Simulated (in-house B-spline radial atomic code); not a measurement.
Radial electron density of Es VI (Es5+), [Rn] 5f8. Computed with a radial B-spline atomic code at the basis-set limit: scalar-relativistic (X2C) LDA exchange-only, spin-polarised, spherical fractional occupations, Fermi nucleus of rms radius 5.85048 fm.

One-electron X2C: radii and densities carry no picture-change correction, so inner-shell <1/r> comes out high (for 1s by about 2 % at Z = 33, 5 % at 54, 10 % at 75, 30 % at 118) and <r> low.

Columns: r (bohr), 4πr²n(r) (electrons per bohr), bar.

```
0.000202    10.12 ##
0.000251    13.11 ###
0.000311    16.75 ####
0.000386    21.28 #####
 0.00048    26.91 ######
0.000596    33.74 #######
0.000739    41.93 #########
0.000918    51.81 ###########
 0.00114    63.39 ##############
 0.00141    76.45 #################
 0.00176    91.67 ####################
 0.00218    107.4 ########################
 0.00271    123.7 ###########################
 0.00336    138.8 ###############################
 0.00417    151.2 #################################
 0.00518    158.9 ###################################
 0.00643    160.1 ###################################
 0.00798    154.5 ##################################
  0.0099    143.6 ################################
  0.0123      132 #############################
  0.0153      127 ############################
  0.0189    134.9 ##############################
  0.0235    157.3 ###################################
  0.0292    184.6 #########################################
  0.0362    199.3 ############################################
   0.045    189.6 ##########################################
  0.0559    165.5 #####################################
  0.0693    156.5 ###################################
  0.0861    176.2 #######################################
   0.107      194 ###########################################
   0.133    171.1 ######################################
   0.165      131 #############################
   0.204    126.8 ############################
   0.254      144 ################################
   0.315    123.9 ###########################
   0.391    76.68 #################
   0.485    52.59 ############
   0.603    49.49 ###########
   0.748     40.8 #########
   0.929     27.6 ######
    1.15    18.59 ####
    1.43    11.82 ###
    1.78    5.738 #
    2.21    1.853 
    2.74   0.3592 
     3.4  0.03682 
    4.22  0.00175 
    5.24 3.267e-05
```

On this grid the curve has 4 maxima, near 0.00643, 0.0362, 0.107, 0.254 bohr.

The 6p down radial function P(r) = rR(r), positive near the nucleus:

```csv
r (bohr),P
0.000311,0.001129
0.00048,0.001966
0.000739,0.003436
0.00114,0.0061
0.00176,0.01097
0.00271,0.0198
0.00417,0.03552
0.00643,0.06253
0.0099,0.1045
0.0153,0.1587
0.0235,0.1982
0.0362,0.1595
0.0559,-0.02418
0.0861,-0.2449
0.133,-0.1321
0.204,0.3023
0.315,0.1521
0.485,-0.4994
0.748,-0.05536
1.15,0.8837
1.78,0.7874
2.74,0.2228
4.22,0.0161
```

Time and hardware: the calculation behind this took 0.24 s (wall time) on one thread (processor not recorded).
